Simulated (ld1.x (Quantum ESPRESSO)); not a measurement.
**Scattering properties, RRKJ potential for Am (Z = 95)**

| Property | Result |
| --- | --- |
| Element | Am (Z = 95) |
| Generator | ld1.x (Quantum ESPRESSO) 7.5 |
| Type | norm-conserving RRKJ (Kleinman–Bylander form) |
| Functional | BLYP |
| Relativity | scalar-relativistic |
| Frozen core | [Xe] 4f14 5d10 6s2 |
| Valence charge | 15 |
| Reference configuration | 5f7 6p6 6d0 7s1.5 7p0 (charge +0.5) |
| Partial waves | 6p (bound): rc 2.80 bohr; 6d (bound, empty): rc 4.20 bohr; 5f (bound): rc 1.10 bohr; 7s (bound): rc 2.45 bohr |
| Local potential | the s channel |
| Core correction | Bessel-smoothed model core inside 0.60 bohr |
| rho0 | 0.01 |

The phase is arctan(r·u′/u) with u = r·R(r), unwrapped; energies in Ry, scanned from -4 to 5 Ry. A pole is an energy at which the radial function vanishes at the test radius. The pseudo phase is shifted by a multiple of π to meet the all-electron one at the reference energy, and phase errors are pseudo minus all-electron; the curves can meet again beyond the range given. Levels narrower than the energy grid can be missing from the lists of poles. Where the grid stepped over a known ghost or core level, its pole and its step of π were put in at the level’s energy. n/a: not evaluated, since a narrow level or a reset projector energy made the automatic matching unsafe.

**Question.** For each channel, where are the poles, and over which energies does the pseudopotential scatter like the atom?

**Answer.**

```json
{"channel": "s", "radius (bohr)": "4.55", "reference energy (Ry)": "-0.47", "poles, all-electron": "-3.94, -0.06, 2.75", "poles, pseudo": "-0.10, 0.45, 3.40", "unbroken range about the reference energy with phases within 0.05 rad": "-3.9 to 0.1", "phase error 1 Ry above the reference energy (rad)": "-2.973"}
{"channel": "p", "radius (bohr)": "4.55", "reference energy (Ry)": "-1.89", "poles, all-electron": "0.69, 3.83", "poles, pseudo": "0.86, 4.51", "unbroken range about the reference energy with phases within 0.05 rad": "n/a", "phase error 1 Ry above the reference energy (rad)": "n/a"}
{"channel": "d", "radius (bohr)": "4.55", "reference energy (Ry)": "-0.28", "poles, all-electron": "-0.09, 1.99", "poles, pseudo": "-0.09, 2.29", "unbroken range about the reference energy with phases within 0.05 rad": "below 0.5", "phase error 1 Ry above the reference energy (rad)": "+0.312"}
{"channel": "f", "radius (bohr)": "4.55", "reference energy (Ry)": "-0.39", "poles, all-electron": "1.39, 4.01", "poles, pseudo": "1.68", "unbroken range about the reference energy with phases within 0.05 rad": "n/a", "phase error 1 Ry above the reference energy (rad)": "n/a"}
```

Phases in the s channel:

```
E (Ry)  all-electron  pseudo
 -4.00         4.593   1.452
 -3.76         1.448   1.448
 -3.52         1.443   1.443
 -3.28         1.438   1.437
 -3.04         1.431   1.431
 -2.80         1.423   1.423
 -2.56         1.415   1.414
 -2.32         1.404   1.404
 -2.08         1.391   1.390
 -1.84         1.373   1.373
 -1.60         1.349   1.348
 -1.36         1.313   1.312
 -1.12         1.252   1.249
 -0.88         1.111   1.107
 -0.64         0.470   0.462
 -0.40        -1.192  -1.193
 -0.16        -1.516  -1.527
  0.08        -1.631  -1.688
  0.32        -1.713  -4.385
  0.56        -1.806  -4.780
  0.80        -1.966  -4.874
  1.04        -2.436  -4.983
  1.28        -3.783  -5.199
  1.52        -4.346  -5.941
  1.76        -4.516  -7.174
  2.00        -4.597  -7.538
  2.24        -4.646  -7.669
  2.48        -4.681  -7.737
  2.72        -4.709  -7.780
  2.96        -4.734  -7.811
  3.20        -4.758  -7.836
  3.44        -4.785  -7.857
  3.68        -4.817  -7.877
  3.92        -4.862  -7.898
  4.16        -4.937  -7.920
  4.40        -5.104  -7.948
  4.64        -5.761  -7.986
  4.88        -7.193  -8.047
```

The calculation behind this needed 2.1 s (wall time) on one thread (processor not recorded).
